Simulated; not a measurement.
Candidate structures and what became of them. Ge2H6O2, drawn as [OH][GeH2][GeH2][OH]. Multiplicity 1 throughout.

Start A:

```xyz
10

O      1.1935     1.6782    -1.4123
Ge     0.1093     0.2622    -1.2748
Ge     0.1375    -0.5452     0.9782
O     -1.5153    -0.4681     1.6576
H      0.8191     2.3398    -0.7777
H      0.5984    -0.8578    -2.2281
H     -1.3345     0.6764    -1.6572
H      1.0893     0.3334     1.8295
H      0.6338    -2.0134     0.9928
H     -1.7312    -1.4056     1.8922
```
Charge 0, spin multiplicity 1.

Method: PBE0/def2-TZVP, restricted.

|  | start | first stationary point | final structure | point group; torsions O1-Ge2-Ge3-O4, H5-O1-Ge2-Ge3, Ge2-Ge3-O4-H10 (°) | ΔE (kcal/mol) |
|---|---|---|---|---|---|
| A | torsions set: O1-Ge2-Ge3-O4 = 120 deg, H5-O1-Ge2-Ge3 = -60 deg, Ge2-Ge3-O4-H10 = 120 deg | minimum | same bonds | C1; 169, -73, 175 | 1.3 |
| B | torsions set: O1-Ge2-Ge3-O4 = 60 deg, H5-O1-Ge2-Ge3 = -120 deg, Ge2-Ge3-O4-H10 = 0 deg | very flat minimum | same bonds | C1; 9, -173, -8 | 0.0 |
| C | torsions set: O1-Ge2-Ge3-O4 = 0 deg, H5-O1-Ge2-Ge3 = 120 deg, Ge2-Ge3-O4-H10 = 0 deg | not proven a minimum | same bonds | Cs; 1, -180, -1 | 0.0 |
| D | torsions set: O1-Ge2-Ge3-O4 = -60 deg, H5-O1-Ge2-Ge3 = -60 deg, Ge2-Ge3-O4-H10 = 120 deg | minimum | same bonds | C1; -10, 173, 9 | 0.0 |
| E | torsions set: O1-Ge2-Ge3-O4 = 180 deg, H5-O1-Ge2-Ge3 = 180 deg, Ge2-Ge3-O4-H10 = -120 deg | minimum | same bonds | C1; 170, 175, -73 | 1.3 |

ΔE is the electronic energy of the final structure above the lowest one found. Bonds are judged by distance (1.2 times the sum of covalent radii, 1.32 for bridging hydrogen, 1.5 where pieces are held stiffly; atoms across a flat four-ring of two O, N, S or halogen bridges, and doubly bridged s-block atoms, are not joined). A few starts can't show that the lowest structure is among them.
